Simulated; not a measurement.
A nudged elastic band was laid between two geometries of GeH4O + H2S (9 atoms, charge 0, multiplicity 1).

Method: RKS PBE-D4/def2-SVP.

| Item | Value |
| --- | --- |
| movable images | 7 |
| climbing image | yes |
| spring | 5.0 eV/Å² |
| optimiser | quadratic models (default) |
| start path | through a guess of the saddle point |
| force threshold | 0.03 eV/Å |
| iteration limit | 60 |
| end points | relaxed |

Initial state:

```xyz
9
Properties=species:S:1:pos:R:3
Ge -0.247 -0.259 -0.184
H -0.595 -0.449 1.318
O 1.554 -0.091 -0.403
H 2.018 -0.915 -0.159
H -0.817 1.051 -0.760
H -0.716 -1.498 -1.000
S 1.665 2.498 1.635
H 1.928 1.467 0.763
H 1.697 1.656 2.703
```

Final state:

```xyz
9
Properties=species:S:1:pos:R:3
Ge 0.541 0.174 -0.513
H -0.860 0.933 3.532
O 1.467 -0.258 -1.994
H 2.352 -0.599 -1.766
H -0.693 0.914 -1.067
H 0.209 -1.091 0.327
S 1.670 1.604 0.815
H 2.173 0.608 1.596
H -0.374 1.174 2.983
```

(1) Which bonds break or form, and what moves?

(2) Give the energies along the band, and the barrier.

(3) What is the geometry of the highest image?

Answers

(1) Bonds broken: Ge1–H2, S7–H9. Bonds formed: Ge1–S7, H2–H9. GeH4O + H2S becomes GeH4OS + H2.

(2) The run converged. The highest image is number 3 of 0 to 8, 1.81 eV above the first end and 2.00 eV above the last; the last end lies 0.18 eV below the first. Neighbouring images differ by up to 1.5 eV, so the band resolves the path poorly. A vibrational analysis at the climbing image gives one clearly imaginary mode, 1147i cm⁻¹: a first-order saddle point. The orbitals stay closed-shell, which can raise the energy where a bond breaks towards radicals; this wasn't checked here.

| image | path coordinate (Å) | energy (eV) | Ge1–H2 (Å) | S7–H9 (Å) | Ge1–S7 (Å) |
| --- | --- | --- | --- | --- | --- |
| 0 | 0.00 | 0.00 | 1.55 | 1.36 | 3.82 |
| 1 | 1.10 | 0.05 | 1.55 | 1.36 | 3.64 |
| 2 | 2.20 | 0.33 | 1.57 | 1.37 | 3.31 |
| 3 | 3.30 | 1.81 | 1.87 | 1.70 | 2.60 |
| 4 | 4.09 | 0.67 | 2.39 | 2.19 | 2.32 |
| 5 | 4.89 | 0.02 | 2.98 | 2.56 | 2.25 |
| 6 | 5.69 | -0.15 | 3.53 | 2.91 | 2.25 |
| 7 | 6.48 | -0.18 | 4.06 | 3.03 | 2.25 |
| 8 | 7.28 | -0.18 | 4.35 | 3.01 | 2.25 |

(3) 
```xyz
9
Properties=species:S:1:pos:R:3:forces:R:3
Ge 0.239 0.147 -0.007 0.02 0.01 0.00
H -0.416 0.246 1.739 0.00 0.00 0.00
O 1.822 -0.114 -0.859 -0.02 -0.01 0.00
H 1.876 -1.066 -1.078 0.01 0.01 0.00
H -0.769 1.098 -0.693 0.00 0.00 0.00
H -0.271 -1.342 0.056 0.00 -0.01 0.00
S 1.380 2.122 1.240 0.01 0.00 0.00
H 2.404 1.336 1.680 -0.01 0.00 0.00
H 0.221 1.033 1.836 0.00 0.01 0.00
```

Time of the run: 2.4 min on 2 threads of Arm Neoverse V2, with other jobs on the host, peak memory 0.14 GiB.
